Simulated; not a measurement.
A set of 12 reactions (group exchange), with CCSD(T)/CBS values in kJ/mol:

```tsv
reaction	ΔE
`CC[Se][SiH2]C` + `BF` → `CC[Se]BF` + `C[SiH3]`	-15.7
`[SH][Ga]([SH])[Br]` + CH₄ → `[CH3][Ga]([SH])[Br]` + H₂S	91.7
`CC1=C[CH]1[SnH3]` + `FCC1=CC1` → `[SnH3][CH2]C1=CC1` + `CC1=CC1F`	-57.1
`CB[BH][InH][NH2]` + `CBr` → `CBBC` + `[NH2][InH][Br]`	-186.7
`C[N](C)[Mg][F]` + CH₄ → `[CH3][Mg][N](C)C` + H–F	192.2
`[CH3][Zn][CH2]Cl` + `O=CCCl` → `[CH3][Zn][CH2]C=O` + `ClCCl`	-21.9
`CB/C(F)=C\O` + `[SbH3]` → `C[BH][SbH2]` + `O/C=C\F`	11.4
`F[SiH2][AlH][GeH3]` + CH₄ → `[CH3][AlH][SiH2]F` + GeH₄	36.9
`O[CH2][In]([F])[F]` + `CCCCF` → `C[CH2][In]([F])[F]` + `OCCCF`	-23.8
`[GeH3][B]1O[SiH2]1` + CH₄ → `CB1O[SiH2]1` + GeH₄	-3.1
`BB(Cl)OC` + CH₄ → `BB(C)Cl` + CH₃OH	132.4
`[NH2][Al]([NH2])[Cl]` + `CC(F)C(=N)O` → `N=[C](O)[Al]([NH2])[NH2]` + `CC(F)Cl`	201.3
```

Isolated molecules relaxed with PBE0-D4/def2-TZVP; ΔE leaves out vibrations. CBS: MP2 limit from def2 TZ/QZ plus the TZ coupled-cluster correction, frozen cores. This one scheme is used for every species. Double bonds are as drawn, so ΔE can hold a change between cis and trans. DFT in def2-TZVPP. B3LYP here is the variant with VWN-RPA as its local correlation; programs differ in this. def2 core potentials past Kr. For Br, Ga, Ge, In, Mg, Sb, Se, Sn outer-core shells are correlated without core-valence functions, which leaves a few kJ/mol of doubt a bond. Scalar relativity is left out up to krypton. Each species was taken in one conformer, which may not be the lowest.

Problem. Give the mean, mean absolute and largest difference (level minus CCSD(T)/CBS, kJ/mol) for: PBE-D4, B3LYP-D4, ωB97X-V, B2PLYP, PBE, r2SCAN, PBE0, B3LYP, HF/def2-TZVPP, MP2/def2-TZVPP, SCS-MP2/def2-TZVPP, CCSD(T)/def2-TZVPP, MP2/def2-QZVPP, MP2/CBS(def2). (Best estimate.)

Solution. Computed: 
| level | mean | mean absolute | largest |
| --- | --- | --- | --- |
| PBE-D4 | 1.1 | 8.0 | -18.0 |
| B3LYP-D4 | 2.4 | 5.6 | 15.8 |
| ωB97X-V | 0.3 | 3.8 | 11.1 |
| B2PLYP | 1.3 | 4.8 | 11.7 |
| PBE | 0.3 | 8.0 | -18.6 |
| r2SCAN | 1.6 | 6.4 | 15.0 |
| PBE0 | -0.3 | 4.5 | 10.1 |
| B3LYP | 1.3 | 6.0 | 16.6 |
| HF/def2-TZVPP | 0.6 | 11.5 | -34.2 |
| MP2/def2-TZVPP | 0.4 | 3.0 | -5.5 |
| SCS-MP2/def2-TZVPP | 1.1 | 3.1 | 8.5 |
| CCSD(T)/def2-TZVPP | 0.8 | 2.1 | 6.0 |
| MP2/def2-QZVPP | 0.0 | 3.1 | 5.6 |
| MP2/CBS(def2) | -0.4 | 3.3 | -4.8 |

The largest T1 diagnostic in the set is 0.016, for `O[CH2][In]([F])[F]` (customary mark 0.02).

CCSD(T)/CBS is a level of theory with its own doubt, and the functionals carry their triple-zeta basis error, so these figures describe this set and don't rank the functionals.

Wall-clock times of runs on species here (2 to 15 atoms): PBE-D4/def2-TZVPP single point (43 runs), 0.2 to 6 s each on 2 to 4 threads, plus one NVIDIA H100 GPU for 4 of the runs; wB97X-V/def2-TZVPP single point (43 runs), 0.4 to 13 s each on 2 to 4 threads, plus one NVIDIA H100 GPU for 4 of the runs; MP2/def2-QZVPP single point (32 runs), 3.9 to 45 s each on 2 to 4 threads, plus one NVIDIA H100 GPU for 5 of the runs; PBE0-D4/def2-TZVP vibrational analysis (30 runs), 1.2 s to 3.7 min each on 2 to 4 threads, plus one NVIDIA H100 GPU for one of the runs. They ran on various AMD EPYC, Arm Neoverse and Intel Xeon processors (where recorded). Some hosts and some GPUs were shared, so the times are rough. The program was a development build.
